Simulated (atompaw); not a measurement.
## argon (Ar): PAW (atompaw) pseudisation with PBE, scalar-relativistic reference atom.

argon, PAW, made with atompaw 4.2.0.5 (PBE, scalar-relativistic). Core [Ne], reference 3s2 3p4 (charge +2). Waves: 3s (bound); 3s channel at 0.4 Ry; 3p (bound); 3p channel at 0.1 Ry; 3d channel at -0.15 Ry; 3d channel at 1.8 Ry. Local part: troulliermartins scheme with l = 3 at 1 Ry, radius 1.05 bohr. Core correction: smooth core density matched at 1.15 bohr. Augmentation charge: besselshape compensation charge, radius 0.90 bohr; PAW radius 1.15 bohr; waves and projectors: bloechl.

All-electron outer shells of the reference configuration (PBE, scalar-relativistic, ld1.x):

```
shell  level (eV)  outermost node (bohr)  outermost maximum (bohr)
   3s      -50.55                   0.51                      1.14
   3p      -35.42                   0.48                      1.23
```

Task: Is a potential produced?

Result: No. atompaw 4.2.0.5 stopped with "atompaw: terminating projector 1000": the iteration for the Blöchl projector did not settle.

Time and hardware: the atompaw run behind this lasted 0.36 s of wall time on one thread (processor not recorded).
